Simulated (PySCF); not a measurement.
Ranking problems on computed properties.

All species are isolated and taken at one optimised geometry, non-relativistic unless stated; the electronic structure was computed with PySCF and density fitting.

The conformers computed, where there is a choice (atom-mapped SMILES and torsion angles):
- `[CH3:1][CH:2]([CH3:3])[C@@H:4]([CH3:5])[CH:6]=[O:7]`: C1–C2–C4–C5 163°, C2–C4–C6–O7 83°
- `[CH2:1]=[C:2]([CH2:3][O:4][CH3:5])[C:6](=[O:7])[OH:8]`: C1–C2–C3–O4 0°, C2–C3–O4–C5 180°, C1–C2–C6–O7 0°, H–O8–C6–C2 180°
- `[CH3:1][CH2:2][n:3]1[n:4][c:5]([F:6])[cH:7][c:8]1[F:9]`: C1–C2–N3–N4 -89°
- `[CH3:1]/[CH:2]=[C:3](/[CH3:4])[CH2:5][O:6][CH3:7]`: C2–C3–C5–O6 -113°, C3–C5–O6–C7 69°
- `[CH3:1]/[CH:2]=[CH:3]/[O:4][CH:5]([CH3:6])[CH3:7]`: C2–C3–O4–C5 0°, C3–O4–C5–C6 159°
- `[CH3:1][CH2:2][C:3]1=[CH:4][SiH2:5][C@@H:6]1[Cl:7]`: C1–C2–C3–C4 -111°
- `[F:1][SiH2:2][O:3][SiH:4]([SiH3:5])[SiH3:6]`: F1–Si2–O3–Si4 -39°, Si2–O3–Si4–Si5 -64°
- `[F:1][Si@@H:2]([O:3][SiH3:4])[SiH2:5][SiH3:6]`: F1–Si2–O3–Si4 -4°, F1–Si2–Si5–Si6 -61°
- `[CH3:1][O:2]/[CH:3]=[CH:4]\[CH:5]([CH3:6])[CH3:7]`: C1–O2–C3–C4 -173°, C3–C4–C5–C6 115°

The conformers of `OCC1CCCC1` aren't listed.

Question: Rank by HOMO–LUMO gap, lowest first (wB97X-D/def2-SVPD at GFN2-xTB geometries).
A. `CCN1N=C(F)C=C1F`
B. `OCC1CCCC1`
C. `CC(C)[C@@H](C)C=O`
D. `C/C=C(/C)COC`
E. `C=C(COC)C(=O)O`

Answer: E (9.96 eV), C (10.27 eV), D (11.02 eV), A (11.21 eV), B (11.92 eV).

Q: By how much do the two ends of that ranking differ?

A: By 1.96 eV, between `OCC1CCCC1` and `C=C(COC)C(=O)O`.

Question: Rank by smallest rotational constant, lowest first (GFN2-xTB).
A. `c1(F)[nH]c[n+](C)c1F`
B. `CC(C)[C@@H](C)C=O`
C. `CCC1=C[SiH2][C@@H]1Cl`
D. `CCn1nc(F)cc1F`
E. `C/C=C(/C)COC`
F. `C/C=C/OC(C)C`

Answer: D (0.932 GHz), C (0.988 GHz), F (1.179 GHz), A (1.274 GHz), E (1.484 GHz), B (1.747 GHz).

Q: By how much do the two ends of that ranking differ?

A: By 0.815 GHz, between `CC(C)[C@@H](C)C=O` and `CCn1nc(F)cc1F`.

Question: Rank by lowest triplet excitation (Tamm–Dancoff), lowest first (TDA wB97X-D/def2-SVPD at GFN2-xTB geometries).
A. `CCn1nc(F)cc1F`
B. `F[SiH2]O[SiH]([SiH3])[SiH3]`
C. `F[Si@@H](O[SiH3])[SiH2][SiH3]`
D. `CCC1=C[SiH2][C@@H]1Cl`

Answer: D (4.42 eV), A (4.90 eV), B (5.27 eV), C (5.59 eV).

Q: By how much do the two ends of that ranking differ?

A: By 1.17 eV, between `F[Si@@H](O[SiH3])[SiH2][SiH3]` and `CCC1=C[SiH2][C@@H]1Cl`.

Question: Rank by static isotropic polarisability, lowest first (wB97X-D/def2-SVPD at GFN2-xTB geometries).
A. `[nH]1c[n+](c(F)c1F)C`
B. `CCC1=C[SiH2][C@@H]1Cl`
C. `CCn1nc(F)cc1F`
D. `CO/C=C\C(C)C`

Answer: A (55.7 au), C (71.5 au), D (81.5 au), B (97.2 au).

Question: Rank by electronic spatial extent ⟨r²⟩ about the centre of nuclear charge, highest first (wB97X-D/def2-SVPD at GFN2-xTB geometries).
A. `F[SiH2]O[SiH]([SiH3])[SiH3]`
B. `C(=C\OC(C)C)/C`
C. `F[Si@H]([SiH2][SiH3])O[SiH3]`
D. `CC(C)[C@@H](C)C=O`

Answer: C (1745 bohr²), A (1689 bohr²), B (1087 bohr²), D (842 bohr²).

Question: Rank by lowest singlet excitation, highest first (TDDFT wB97X-D/def2-SVPD at GFN2-xTB geometries).
A. `F[Si@@H](O[SiH3])[SiH2][SiH3]`
B. `CC(C)[C@@H](C)C=O`
C. `C=C(COC)C(=O)O`
D. `n1n(CC)c(F)cc1F`

Answer: D (6.93 eV), A (6.49 eV), C (5.15 eV), B (4.19 eV).

Time and hardware: 11 timed runs behind this (TDDFT wB97X-D/def2-SVPD; inputs of 13 to 19 atoms) took 42 s to 2.3 min of wall time each (median 58 s), on one thread of various Arm Neoverse and Intel Xeon processors (where recorded). Some hosts were shared with other jobs, which can slow a run.
